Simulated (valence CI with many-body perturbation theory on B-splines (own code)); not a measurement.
## Mt78+ in brief

Method: valence CI with perturbative core correlation (CI+MBPT): three valence electrons over a frozen Dirac-Fock core [Ar] 3d10, a basis of 9 s, 9 p, 8 d, 6 f, 3 g, 1 h functions for each j, with the one-electron correlation potential Σ1, the two-electron term Σ2, the three-electron term Σ3, Breit, model QED; selected CI, second order for the rest, scaled by the run's own slope (own B-spline code, finite nucleus).

No measured spectrum was set against this ion. As an estimate, large intervals hold to a few tenths of a per cent, small ones and those within an open d or f shell to about a per cent.

Levels are named by their leading jj configuration (3d3/2^4 stands for four electrons in 3d with j = 3/2), which in mixed levels can hold well under half, so a name can repeat and another be missing.

Rates and lifetimes use the calculated energies. Strong lines usually hold to 10 to 20 %, long lifetimes can be off by a factor of two.

What is the ground level?

(4s^2 4p1/2) J=1/2, composition 100 % 4s2 4p 2P°, g = 0.645.

How well does LS coupling describe the low levels?

Among the lowest 20 levels the leading LS term, summed over configurations, holds 64 % on average. For single configurations the figures are 63 % in LS and 98 % in jj coupling. Terms mix most in the J = 3/2 level at 1321.1 eV, where the leading one holds 33 %.

Among levels below 1899.8 eV, which E1 lines absorb most strongly from the ground level?

to (4s^2 4d3/2) J=3/2 at 1.110 nm, f = 1.23; to (4s 4p1/2 4p3/2) J=3/2 at 1.201 nm, f = 0.644; to (4s 4p1/2 4p3/2) J=1/2 at 1.198 nm, f = 0.557.

What is the ionisation energy?

7149.6 eV; NIST lists 7150 ± 120 eV (theoretical).

What are the static dipole polarisabilities of the lowest levels?

(4s^2 4p1/2) J=1/2 0.00311 bohr³, of which the core gives 0.000308.

The calculation behind this took 52 s of wall time on one thread of Arm Neoverse N1. The host was shared, so the time is rough.
